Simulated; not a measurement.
Results of a calculation; reference values are marked as such.
Species: Cl V. Configuration: [Ne] 3s2 3p1.

Level of theory: scalar-relativistic Kohn-Sham, OLYP, spin-polarised, spherical densities, finite nucleus; open shells are filled with parallel spins first; Fermi nuclear charge, rms radius 3.3654 fm (a radial shooting solver on a logarithmic mesh with Libxc functionals).

Energy parts (Ry):
| part | energy |
|---|---|
| total | -913.78674 |
| kinetic | 918.15488 |
| electron-nucleus | -2119.10207 |
| Hartree | 340.30287 |
| exchange-correlation | -53.14242 |

Orbitals (lengths in bohr, moments of r in powers of bohr; r(max) is where P^2 peaks):
orbital,occ.,eigenvalue (Ry),r(max),<r^2>,<r^4>,<1/r>
1s up,1,-207.1124,0.05948,0.01113,0.0003201,16.67
1s down,1,-207.0937,0.05947,0.01113,0.0003200,16.68
2s up,1,-23.34058,0.3610,0.2314,0.09615,3.326
2s down,1,-23.33019,0.3612,0.2312,0.09568,3.325
2p up,3,-18.86783,0.3009,0.2026,0.08699,3.224
2p down,3,-18.84578,0.3011,0.2024,0.08643,3.223
3s up,1,-5.49657,1.207,2.075,6.597,1.025
3s down,1,-5.31840,1.207,2.109,6.897,1.022
3p up,1,-4.44288,1.272,2.401,9.188,0.9370
3p down,0,-4.27524,1.273,2.474,9.891,0.9282

The highest occupied level is 3p up at -60.448 eV. For comparison, the ionisation energy in NIST's Atomic Spectra Database is 67.7 eV (semi-empirical). In exact Kohn-Sham theory the highest level is minus the ionisation energy, but local and semilocal functionals leave it too shallow, through self-interaction and a potential that decays too fast; potentials with the right tail come closer.

Run time: the run behind this took 0.14 s on one thread (processor not recorded).
